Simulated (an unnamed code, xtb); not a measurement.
One start relaxed at several levels (xtb for GFN2-xTB, else the unnamed code in def2-TZVP; the unnamed code runs restricted): C2H12Si3 (intended: SMILES [SiH3]CC[SiH2][SiH3]), positions of Si1 and C2 exchanged.

```xyz
17

Si     0.0838    -0.4137     1.0620
C     -0.8902    -1.5781     2.1586
C      0.0081    -0.8580    -0.3971
Si     0.9981     0.2887    -1.5007
Si     0.0707     2.3214    -1.5259
H     -0.3361    -2.9354     2.0460
H     -0.7988    -1.1245     3.5541
H     -2.2984    -1.5851     1.7357
H      1.1400    -0.4090     1.4065
H     -0.3404     0.6062     1.1761
H     -1.0471    -0.8557    -0.7449
H      0.4225    -1.8831    -0.5037
H      1.0061    -0.2489    -2.8690
H      2.3793     0.3806    -1.0052
H     -1.3196     2.2148    -1.9921
H      0.8307     3.1945    -2.4324
H      0.0915     2.8853    -0.1682
```
Charge 0, spin multiplicity 1.

Bonds are judged by distance (1.2 times the sum of covalent radii, 1.32 for bridging hydrogen, 1.5 where pieces are held stiffly; atoms across a flat four-ring of two O, N, S or halogen bridges, and doubly bridged s-block atoms, are not joined).

```json
[
 {"level": "GFN2-xTB", "first stationary point": "minimum", "lowering from it (kcal/mol)": "0.0", "final structure": "C[SiH2]C[SiH2][SiH3]", "point group": "C1", "C–Si bonds (Å)": "1.899 to 1.904", "Si–Si bonds (Å)": "2.307", "C–H bonds (Å)": "1.086 to 1.091", "lowest mode (cm⁻¹)": "30", "rough cost (core-s, shared machine)": "-"},
 {"level": "PBE", "first stationary point": "minimum", "lowering from it (kcal/mol)": "0.0", "final structure": "C[SiH2]C[SiH2][SiH3]", "point group": "C1", "C–Si bonds (Å)": "1.883 to 1.891", "Si–Si bonds (Å)": "2.354", "C–H bonds (Å)": "1.100 to 1.103", "lowest mode (cm⁻¹)": "31", "rough cost (core-s, shared machine)": "600"},
 {"level": "B3LYP (VWN5)", "first stationary point": "minimum", "lowering from it (kcal/mol)": "0.0", "final structure": "C[SiH2]C[SiH2][SiH3]", "point group": "C1", "C–Si bonds (Å)": "(withheld)", "Si–Si bonds (Å)": "(withheld)", "C–H bonds (Å)": "(withheld)", "lowest mode (cm⁻¹)": "31", "rough cost (core-s, shared machine)": "1000"}
]
```

Task: Estimate the withheld B3LYP (VWN5) entries.

Result: 
- B3LYP (VWN5), C–Si bonds (Å): 1.879 to 1.888
- B3LYP (VWN5), Si–Si bonds (Å): 2.355
- B3LYP (VWN5), C–H bonds (Å): 1.093 to 1.096

GFN2-xTB: Another start of this set ends 4.11 kcal/mol lower at this level (the intended structure, SMILES [SiH3]CC[SiH2][SiH3]; C1).
PBE: The intended structure (SMILES [SiH3]CC[SiH2][SiH3]) lies 14.9 kcal/mol higher at this level.
B3LYP (VWN5): The intended structure (SMILES [SiH3]CC[SiH2][SiH3]) lies 14.7 kcal/mol higher at this level.
